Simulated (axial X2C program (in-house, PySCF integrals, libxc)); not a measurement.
**Which molecule has these constants?**

Computed with an in-house relativistic program for diatomic molecules, spin-free (one-electron X2C) or two-component (2c: spin–orbit coupling with atomic mean-field Coulomb and Gaunt terms, which also bring small scalar terms), in Dyall basis sets with cores contracted in-house; open shells are unrestricted.

A two-component PBE0 calculation in a Dyall 3-zeta basis gave Re = 2.022 Å, ωe = 493.0 cm⁻¹, Ω = 7/2.

**Question.** Which molecule is it?
A. CoCl⁺
B. CoAt⁺
C. CoBr⁺

**Answer.** A. The others have CoAt⁺ 2.499 Å and 230.3 cm⁻¹ (Ω = 9/2); CoBr⁺ 2.148 Å and 369.9 cm⁻¹ (Ω = 7/2).

Each entry is the lowest single determinant of a limited PBE0 search at one distance. De goes to single-determinant-based atoms at the same level (for ions the charge split of lowest energy) and is withheld (n/a) where an atom does not fit its ground term or J level. Main or longest-lived isotopes. One determinant is a doubtful description, or other states lie close, for CoCl⁺, CoAt⁺, CoBr⁺; these need not be ground states, and all values refer to the states named. With several unpaired electrons the Ω given is that of one determinant, not necessarily of the lowest component. The functionals have no current term, which raises determinants with orbital currents.

Cost: 3 timed runs behind this (inputs of 2 atoms) took 5 to 16 s of wall time each, on one thread of various Arm Neoverse and Intel Xeon processors. The hosts were shared, so the times are rough.
